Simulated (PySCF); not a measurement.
## Dipole moment and polarisability of TiF4(dth)

Compound: TiF4(dth), C4H10F4S2Ti (singlet state).
Cartesian coordinates in Å at the PBE0-D3(BJ)/def2-SVP level; atoms count from 1:
```xyz
21
C4H10F4S2Ti angstrom
Ti    -1.5514   -1.5028   -0.0176
F     -1.1794   -1.1276    1.6940
F     -1.1528   -1.1526   -1.7266
S      1.2006   -1.3116    0.1100
C      1.7592   -1.4198   -1.5976
C      1.3841    0.4573    0.4485
C      0.5202    1.3834   -0.3879
S     -1.2662    1.2453   -0.1271
C     -1.4307    1.7811    1.5838
H      2.7643   -0.9878   -1.7038
H      1.8021   -2.4922   -1.8315
H      1.0323   -0.9505   -2.2732
H      2.4476    0.7175    0.3195
H      1.1574    0.5552    1.5207
H      0.6558    1.1957   -1.4637
H      0.8081    2.4319   -0.2066
H     -0.9895    1.0424    2.2652
H     -2.5108    1.8255    1.7793
H     -0.9984    2.7826    1.7184
F     -3.2679   -1.2253   -0.0202
F     -1.3712   -3.2318   -0.0133
```

Level: CAM-B3LYP/def2-SVPD (PySCF), static field, nuclei fixed, core orbitals frozen in the response. The polarisability tensor in these axes (au):

```
x   128.11  -2.62  -9.36
y    -2.62 127.78   9.69
z    -9.36   9.69 112.03
```

Problem. Diagonalise the tensor; give its mean and Δα, where Δα² is half the sum of the squared differences of the eigenvalues.

Solution. Principal values 104.94, 125.32 and 137.65 au; mean 122.64 au = 18.17 Å³ = 20.22 × 10⁻⁴⁰ C²·m²/J; Δα = 28.61 au (23 % of the mean).

Problem. What is the dipole moment, and where does it point?

Solution. (4.95, 4.80, 0.06) D, 6.90 D in size, pointing from the negative to the positive side. Measured along this direction, the outermost atoms are F21 and F20 at the negative end and H16 and H13 at the positive end.

Problem. Along which axes do the principal values lie, and how far do the nuclei extend along each?

Solution. Largest value along (0.63, -0.62, -0.47), where the nuclei span 7.08 Å; middle along (0.71, 0.70, 0.01), 5.53 Å; least along (0.32, -0.34, 0.89), 3.03 Å. The response follows the extents in order.

Problem. What would n − 1 = 2πNα be for an ideal gas of these molecules at 400 K and 1 atm, electronic part alone?

Solution. N = p/kT = 1.8347 × 10¹⁹ cm⁻³, so n − 1 = 2π × N × 18.17 × 10⁻²⁴ cm³ = 2095 × 10⁻⁶ at long wavelengths.

Problem. Traceless (Buckingham) quadrupole moment about the centre of nuclear charge: eigenvalues?

Solution. -12.76, 1.77, 10.99 D·Å. The values depend on the origin, since the dipole doesn't vanish. The electronic extent ⟨r²⟩ about the same centre is 2465 bohr², a root-mean-square distance of 2.36 Å for the 124 electrons.

Geometry: PBE0-D3(BJ)/def2-SVP; no solvent, vibrations or thermal averaging.

Cost: the TDDFT CAM-B3LYP/def2-SVPD run behind this (21 atoms in its input) took 2.6 min (wall time) on 2 threads of AMD EPYC 7B13, with a peak memory of 2.8 GiB. The host was shared, so the time is rough.
